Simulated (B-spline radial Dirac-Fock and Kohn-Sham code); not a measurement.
## Magnetic form factor of the 4d shell of No⁶⁴⁺

System: the No⁶⁴⁺ ion, [Kr] 4d2.

Input of the calculation (task.json; shells as n, l, electrons):

```json
{"items": [{
  "Z": 102,
  "q": 64,
  "cfg": [[1, 0, 2], [2, 0, 2], [2, 1, 6], [3, 0, 2], [3, 1, 6], [3, 2, 10], [4, 0, 2], [4, 1, 6], [4, 2, 2]],
  "A": 259,
  "rrms": 5.8989,
  "do": ["scatter"],
  "s": [0.0, 0.04, 0.06, 0.07, 0.09, 0.11, 0.13, 0.16, 0.2, 0.25, 0.31, 0.39, 0.48, 0.6, 0.74, 0.92, 1.14, 1.42, 1.76, 2.18, 2.71, 3.36, 4.17],
  "pz": [0, 0.1, 0.2, 0.3, 0.4, 0.5, 0.6, 0.8, 1.0, 1.2, 1.4, 1.6, 1.8, 2.0, 2.5, 3.0, 4.0, 5.0, 7.0, 10.0, 15.0, 20.0, 30.0, 40.0, 60.0, 100.0],
  "hv_scatter": [1000, 5000, 8047.8, 17479.3, 20000, 50000, 100000, 200000]
}]}
```

Command: `python xray_run.py task.json out`

These are calculated numbers from a radial atomic solver; the model is Dirac-Fock orbitals of the configuration average with a finite nucleus. ⟨j_K⟩ is the integral of the 4d radial density with the spherical Bessel function j_K(4πsr), s = sin θ/λ.

| s (Å⁻¹) | ⟨j0⟩ | ⟨j2⟩ | ⟨j4⟩ |
| --- | --- | --- | --- |
| 0 | 1.0000 | 0.0000 | 0.0000 |
| 0.04 | 0.9991 | 0.0004 | 0.0000 |
| 0.06 | 0.9979 | 0.0008 | 0.0000 |
| 0.07 | 0.9971 | 0.0011 | 0.0000 |
| 0.09 | 0.9953 | 0.0019 | 0.0000 |
| 0.11 | 0.9929 | 0.0028 | 0.0000 |
| 0.13 | 0.9901 | 0.0039 | 0.0000 |
| 0.16 | 0.9851 | 0.0060 | 0.0000 |
| 0.2 | 0.9768 | 0.0093 | 0.0000 |
| 0.25 | 0.9639 | 0.0143 | 0.0001 |
| 0.31 | 0.9449 | 0.0218 | 0.0002 |
| 0.39 | 0.9141 | 0.0338 | 0.0004 |
| 0.48 | 0.8724 | 0.0497 | 0.0009 |
| 0.6 | 0.8071 | 0.0741 | 0.0022 |
| 0.74 | 0.7199 | 0.1053 | 0.0049 |
| 0.92 | 0.5977 | 0.1459 | 0.0106 |
| 1.14 | 0.4458 | 0.1898 | 0.0219 |
| 1.42 | 0.2710 | 0.2265 | 0.0428 |

Radial moments of the shell: ⟨r²⟩ = 0.07967, ⟨r⁴⟩ = 0.009235, ⟨r⁶⟩ = 0.001390 in powers of bohr.
